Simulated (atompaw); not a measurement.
## How hard is this C PAW (atompaw) potential?

C, PAW, made with atompaw 4.2.0.5 (PBE, scalar-relativistic). Core [He], reference 2s2 2p2. Waves: 2s (bound): rc 2.65 bohr; 2s channel at -0.35 Ry: rc 1.45 bohr; 2p (bound): rc 2.65 bohr; 2p channel at 2.95 Ry: rc 2.65 bohr. Local part: bessel scheme, radius 2.35 bohr. Core correction: smooth core density matched at 1.50 bohr. Augmentation charge: sinc compensation charge, radius 1.90 bohr; PAW radius 2.65 bohr; waves and projectors: custom polynom2 7 10 vanderbiltortho.

The pseudo-atom Hamiltonian at the reference potential is diagonalised in spherical Bessel functions j_l(qr) that vanish at 20 bohr, with q² up to the cutoff. All-electron valence levels (Ry): 2s -1.0107, 2p -0.3885.

Question: How do the lowest levels (Ry) of each channel move with the cutoff, and are there ghosts?

Answer:

| cutoff (Ry) | s #1 | s #2 | p #1 | d #1 | f #1 | f #2 | Σ f·Δε (mRy) |
| --- | --- | --- | --- | --- | --- | --- | --- |
| 8 | -1.0065 | -0.0142 | -0.3697 | 0.0726 | 0.1168 | 0.2520 | 46.0 |
| 10 | -1.0070 | -0.0143 | -0.3806 | 0.0726 | 0.1168 | 0.2520 | 23.2 |
| 12 | -1.0074 | -0.0143 | -0.3846 | 0.0726 | 0.1168 | 0.2520 | 14.3 |
| 15 | -1.0087 | -0.0143 | -0.3851 | 0.0726 | 0.1168 | 0.2520 | 10.8 |
| 18 | -1.0100 | -0.0144 | -0.3860 | 0.0726 | 0.1168 | 0.2520 | 6.4 |
| 21 | -1.0100 | -0.0144 | -0.3872 | 0.0726 | 0.1168 | 0.2520 | 3.8 |
| 25 | -1.0101 | -0.0144 | -0.3878 | 0.0726 | 0.1168 | 0.2520 | 2.4 |
| 30 | -1.0104 | -0.0144 | -0.3879 | 0.0726 | 0.1168 | 0.2520 | 1.6 |
| 35 | -1.0105 | -0.0144 | -0.3882 | 0.0726 | 0.1168 | 0.2520 | 0.8 |
| 40 | -1.0106 | -0.0144 | -0.3883 | 0.0726 | 0.1168 | 0.2520 | 0.6 |
| 45 | -1.0106 | -0.0144 | -0.3883 | 0.0726 | 0.1168 | 0.2520 | 0.5 |
| 400 | -1.0107 | -0.0144 | -0.3885 | 0.0726 | 0.1168 | 0.2520 | 0.0 |

Result: no extra level below or beside the all-electron valence levels (s, p, d, f tested); 10 mRy is reached at 18 Ry and 1 mRy at 35 Ry.

The atompaw run behind this took 1.5 s (wall time) on one thread (processor not recorded).
